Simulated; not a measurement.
Nudged elastic band run: ClF₄H₃OW

Input:

```yaml
crystal:
  periodic: [false, false, false]
  atoms:
    - { symbol: W, position_ang: [-0.079897, 0.204932, 0.09298] }
    - { symbol: Cl, position_ang: [-1.019153, 0.185687, 2.268492] }
    - { symbol: F, position_ang: [1.469893, 0.451506, -1.007123] }
    - { symbol: F, position_ang: [-0.265226, 2.042983, -0.281298] }
    - { symbol: F, position_ang: [-1.88734, 0.143671, -0.431652] }
    - { symbol: F, position_ang: [0.870971, -1.297993, 0.782733] }
    - { symbol: H, position_ang: [-0.227889, -0.979277, -1.114416] }
    - { symbol: O, position_ang: [1.622825, 1.169853, 1.425466] }
    - { symbol: H, position_ang: [2.454891, 1.119877, 0.905446] }
    - { symbol: H, position_ang: [1.774724, 0.655162, 2.246373] }
basis:
  gaussian: { orbitals: def2-SVP }
hamiltonian:
  xc: blyp
  dispersion: d4
neb:
  order_check: false
  images: 5
  f_tol: 0.03
  max_iterations: 60
  final_atoms:
    - { symbol: W, position_ang: [0.25067408, 0.16420646, -0.22799811] }
    - { symbol: Cl, position_ang: [-0.49725532, 0.64220627, 3.61995775] }
    - { symbol: F, position_ang: [1.90061859, 0.30946828, -1.22052663] }
    - { symbol: F, position_ang: [-0.37612547, 1.82248131, -0.82639137] }
    - { symbol: F, position_ang: [-1.5112938, -0.13568524, 0.32778696] }
    - { symbol: F, position_ang: [0.53857876, -1.63937452, 0.17281982] }
    - { symbol: H, position_ang: [-0.03950221, -0.36134678, -1.83697761] }
    - { symbol: O, position_ang: [1.46338592, 0.88011201, 1.07705088] }
    - { symbol: H, position_ang: [2.39999562, 1.08260334, 0.85096734] }
    - { symbol: H, position_ang: [0.58472281, 0.93172987, 2.95031197] }
  initial_path:
    images:
      - { positions_ang: [[-0.079897, 0.204932, 0.09298], [-1.019153, 0.185687, 2.268492], [1.469893, 0.451506, -1.007123], [-0.265226, 2.042983, -0.281298], [-1.88734, 0.143671, -0.431652], [0.870971, -1.297993, 0.782733], [-0.227889, -0.979277, -1.114416], [1.622825, 1.169853, 1.425466], [2.454891, 1.119877, 0.905446], [1.774724, 0.655162, 2.246373]] }
      - { positions_ang: [[-0.04948818, 0.11989175, 0.07222228], [-0.69343008, 0.1985372, 2.43113072], [1.60024835, 0.28834234, -0.64952994], [-0.17592076, 1.95881153, -0.2391258], [-1.87099338, 0.07498315, -0.28918218], [0.58730373, -1.4956107, 0.59388702], [-0.13699385, -0.72700347, -1.30304979], [1.5692934, 1.29857459, 1.15276952], [2.36475503, 1.13432715, 1.00164114], [1.51902475, 0.84554746, 2.11623803]] }
      - { positions_ang: [[-0.01907937, 0.03485149, 0.05146455], [-0.36770716, 0.2113874, 2.59376945], [1.73060369, 0.12517869, -0.29193687], [-0.08661552, 1.87464006, -0.1969536], [-1.85464676, 0.0062953, -0.14671236], [0.30363646, -1.6932284, 0.40504104], [-0.04609871, -0.47472994, -1.49168358], [1.5157618, 1.42729618, 0.88007304], [2.27461906, 1.14877731, 1.09783629], [1.2633255, 1.03593291, 1.98610305]] }
      - { positions_ang: [[0.01132945, -0.05018876, 0.03070683], [-0.04198424, 0.22423761, 2.75640817], [1.86095904, -0.03798497, 0.06565619], [0.00268972, 1.79046859, -0.1547814], [-1.83830014, -0.06239255, -0.00424254], [0.01996918, -1.89084611, 0.21619506], [0.04479644, -0.2224564, -1.68031737], [1.4622302, 1.55601777, 0.60737656], [2.18448309, 1.16322746, 1.19403143], [1.00762626, 1.22631837, 1.85596808]] }
      - { positions_ang: [[0.091111, 0.02127631, -0.05552815], [-0.19374127, 0.3635605, 3.04425803], [1.87417889, 0.07783278, -0.36307141], [-0.12358201, 1.80113949, -0.37865139], [-1.72929802, -0.08682345, 0.10643396], [0.19283904, -1.80702224, 0.20173665], [0.01669689, -0.2687532, -1.73253745], [1.46261544, 1.33071585, 0.76393466], [2.2563206, 1.13635276, 1.07967673], [0.86665844, 1.1281222, 2.22074938]] }
      - { positions_ang: [[0.17089254, 0.09274139, -0.14176313], [-0.34549829, 0.50288339, 3.33210789], [1.88739874, 0.19365053, -0.79179902], [-0.24985374, 1.8118104, -0.60252138], [-1.62029591, -0.11125434, 0.21711046], [0.3657089, -1.72319838, 0.18727823], [-0.01140266, -0.31504999, -1.78475753], [1.46300068, 1.10541393, 0.92049277], [2.32815811, 1.10947805, 0.96532204], [0.72569063, 1.02992604, 2.58553067]] }
      - { positions_ang: [[0.25067408, 0.16420646, -0.22799811], [-0.49725532, 0.64220627, 3.61995775], [1.90061859, 0.30946828, -1.22052663], [-0.37612547, 1.82248131, -0.82639137], [-1.5112938, -0.13568524, 0.32778696], [0.53857876, -1.63937452, 0.17281982], [-0.03950221, -0.36134678, -1.83697761], [1.46338592, 0.88011201, 1.07705088], [2.39999562, 1.08260334, 0.85096734], [0.58472281, 0.93172987, 2.95031197]] }
```

Command:

```bash
$ dft run input.yaml --threads 4 --pin off --max-ram 5120MiB --backend cpu --events-out ev --progress --plain --runs-dir out
```

Output, in part (warnings, iteration lines, the closing report on the highest movable image, with atoms numbered from 0):

```
NEB end point (image 0): max|allowed force component| = 1.040e-2 eV/Å (the criterion of neb.relax_end_points is 1.000e-2)
NEB end point (image 6): max|allowed force component| = 2.498e-2 eV/Å (the criterion of neb.relax_end_points is 1.000e-2)
NEB iter   1: max|band force component| = 1.181e1 eV/Å  barrier→ = 8.3373 eV  barrier← = 7.9304 eV  Δτ_max = 0.2000 Å  (327 SCF iters)
NEB iter   2: max|band force component| = 7.334e0 eV/Å  barrier→ = 3.8276 eV  barrier← = 3.4206 eV  Δτ_max = 0.1944 Å  (223 SCF iters)
NEB iter   3: max|band force component| = 3.312e0 eV/Å  barrier→ = 1.5160 eV  barrier← = 1.1090 eV  Δτ_max = 0.1988 Å  (205 SCF iters)
NEB iter   4: max|band force component| = 2.602e0 eV/Å  barrier→ = 0.9258 eV  barrier← = 0.5188 eV  Δτ_max = 0.1601 Å  (195 SCF iters)
NEB iter   5: max|band force component| = 7.382e-1 eV/Å  barrier→ = 0.8112 eV  barrier← = 0.4043 eV  Δτ_max = 0.1967 Å  (182 SCF iters)
NEB iter   6: max|band force component| = 7.479e-1 eV/Å  barrier→ = 0.8032 eV  barrier← = 0.3963 eV  Δτ_max = 0.2000 Å  (190 SCF iters)
NEB iter   7: max|band force component| = 1.352e0 eV/Å  barrier→ = 0.8098 eV  barrier← = 0.4028 eV  Δτ_max = 0.1005 Å  (195 SCF iters)
NEB iter   8: max|band force component| = 9.517e-1 eV/Å  barrier→ = 0.7818 eV  barrier← = 0.3748 eV  Δτ_max = 0.1011 Å  (182 SCF iters)
NEB iter   9: max|band force component| = 5.059e-1 eV/Å  barrier→ = 0.7111 eV  barrier← = 0.3042 eV  Δτ_max = 0.0997 Å  (189 SCF iters)
NEB iter  10: max|band force component| = 4.313e-1 eV/Å  barrier→ = 0.6655 eV  barrier← = 0.2586 eV  CI = image 4  Δτ_max = 0.0998 Å  (185 SCF iters)
NEB iter  11: max|band force component| = 3.794e-1 eV/Å  barrier→ = 0.6871 eV  barrier← = 0.2802 eV  CI = image 4  Δτ_max = 0.1003 Å  (183 SCF iters)
NEB iter  12: max|band force component| = 3.747e-1 eV/Å  barrier→ = 0.6893 eV  barrier← = 0.2823 eV  CI = image 4  Δτ_max = 0.0692 Å  (185 SCF iters)
NEB iter  13: max|band force component| = 2.108e-1 eV/Å  barrier→ = 0.6882 eV  barrier← = 0.2813 eV  CI = image 4  Δτ_max = 0.0453 Å  (171 SCF iters)
NEB iter  14: max|band force component| = 2.331e-1 eV/Å  barrier→ = 0.6854 eV  barrier← = 0.2784 eV  CI = image 4  Δτ_max = 0.0223 Å  (170 SCF iters)
NEB iter  15: max|band force component| = 5.794e-2 eV/Å  barrier→ = 0.6842 eV  barrier← = 0.2773 eV  CI = image 4  Δτ_max = 0.0177 Å  (172 SCF iters)
NEB iter  16: max|band force component| = 5.367e-2 eV/Å  barrier→ = 0.6835 eV  barrier← = 0.2765 eV  CI = image 4  Δτ_max = 0.0227 Å  (171 SCF iters)
NEB iter  17: max|band force component| = 5.451e-2 eV/Å  barrier→ = 0.6824 eV  barrier← = 0.2754 eV  CI = image 4  Δτ_max = 0.0113 Å  (171 SCF iters)
NEB iter  18: max|band force component| = 3.659e-2 eV/Å  barrier→ = 0.6813 eV  barrier← = 0.2744 eV  CI = image 4  Δτ_max = 0.0113 Å  (173 SCF iters)
NEB iter  19: max|band force component| = 4.435e-2 eV/Å  barrier→ = 0.6802 eV  barrier← = 0.2732 eV  CI = image 4  Δτ_max = 0.0114 Å  (171 SCF iters)
NEB iter  20: max|band force component| = 4.952e-2 eV/Å  barrier→ = 0.6790 eV  barrier← = 0.2721 eV  CI = image 4  Δτ_max = 0.0227 Å  (170 SCF iters)
NEB iter  21: max|band force component| = 6.172e-2 eV/Å  barrier→ = 0.6766 eV  barrier← = 0.2697 eV  CI = image 4  Δτ_max = 0.0454 Å  (172 SCF iters)
NEB iter  22: max|band force component| = 6.714e-2 eV/Å  barrier→ = 0.6730 eV  barrier← = 0.2661 eV  CI = image 4  Δτ_max = 0.0454 Å  (170 SCF iters)
NEB iter  23: max|band force component| = 6.873e-2 eV/Å  barrier→ = 0.6688 eV  barrier← = 0.2618 eV  CI = image 4  Δτ_max = 0.0455 Å  (172 SCF iters)
NEB iter  24: max|band force component| = 8.039e-2 eV/Å  barrier→ = 0.6638 eV  barrier← = 0.2569 eV  CI = image 4  Δτ_max = 0.0227 Å  (172 SCF iters)
NEB iter  25: max|band force component| = 7.803e-2 eV/Å  barrier→ = 0.6606 eV  barrier← = 0.2537 eV  CI = image 4  Δτ_max = 0.0227 Å  (170 SCF iters)
NEB iter  26: max|band force component| = 8.078e-2 eV/Å  barrier→ = 0.6579 eV  barrier← = 0.2510 eV  CI = image 4  Δτ_max = 0.0225 Å  (172 SCF iters)
NEB iter  27: max|band force component| = 6.426e-2 eV/Å  barrier→ = 0.6562 eV  barrier← = 0.2492 eV  CI = image 4  Δτ_max = 0.0450 Å  (172 SCF iters)
NEB iter  28: max|band force component| = 5.347e-2 eV/Å  barrier→ = 0.6552 eV  barrier← = 0.2483 eV  CI = image 4  Δτ_max = 0.0402 Å  (171 SCF iters)
NEB iter  29: max|band force component| = 3.811e-2 eV/Å  barrier→ = 0.6547 eV  barrier← = 0.2478 eV  CI = image 4  Δτ_max = 0.0115 Å  (175 SCF iters)
NEB iter  30: max|band force component| = 2.667e-2 eV/Å  barrier→ = 0.6544 eV  barrier← = 0.2475 eV  CI = image 4  Δτ_max = 0.0000 Å  (362 SCF iters)
Total energy: -27302.31528349 eV, -1003.3415804944 hartree
Atom 0 at     0.200668     0.138881    -0.031897 Å, force     0.005907     0.000910     0.000874 eV/Å
Atom 1 at    -0.556428     0.713137     2.661995 Å, force     0.026567     0.004978    -0.001492 eV/Å
Atom 2 at     1.824848    -0.209656    -0.947543 Å, force    -0.000440    -0.000682    -0.000045 eV/Å
Atom 3 at    -0.480922     1.876082    -0.190187 Å, force     0.001546    -0.001121     0.001315 eV/Å
Atom 4 at    -1.554642    -0.522308    -0.073493 Å, force     0.001353     0.001986    -0.000153 eV/Å
Atom 5 at     0.562211    -1.524185     0.770580 Å, force    -0.000035     0.000231    -0.000993 eV/Å
Atom 6 at    -0.154444     0.172167    -1.695469 Å, force    -0.001296     0.000481    -0.000270 eV/Å
Atom 7 at     1.582919     1.160831     1.110778 Å, force    -0.000905     0.003211    -0.026430 eV/Å
Atom 8 at     2.494863     0.798503     1.084232 Å, force    -0.000788    -0.003228     0.012316 eV/Å
Atom 9 at     0.794727     1.092948     2.198004 Å, force    -0.031911    -0.006765     0.014877 eV/Å
Dipole moment:     0.527024     0.064013    -0.010284 e Å
```

The run converged. The profile has 2 maxima (images 2, 4) with wells between them (image 3): this band takes more than one step, which may be the mechanism or a detour left from its start path. A vibrational analysis at the climbing image gives one clearly imaginary mode, 529i cm⁻¹: a first-order saddle point. The orbitals stay closed-shell, which can raise the energy where a bond breaks towards radicals; this wasn't checked here.

Final band (atoms are numbered from 1 in the order of the input):

```tsv
image	path coordinate (Å)	energy (eV)	W1–Cl2 (Å)	O8–H10 (Å)	Cl2–H10 (Å)
0	0.00	0.00	2.37	0.98	2.83
1	0.87	0.13	2.43	0.98	2.55
2	1.74	0.15	2.42	0.98	2.72
3	2.60	0.12	2.50	1.00	2.14
4	3.47	0.65	2.86	1.34	1.48
5	4.52	0.46	3.40	1.94	1.31
6	5.57	0.41	3.95	2.07	1.30
```

Time of the run: 5.7 min on 4 threads of Arm Neoverse V1 (shared host), peak memory 0.21 GiB.
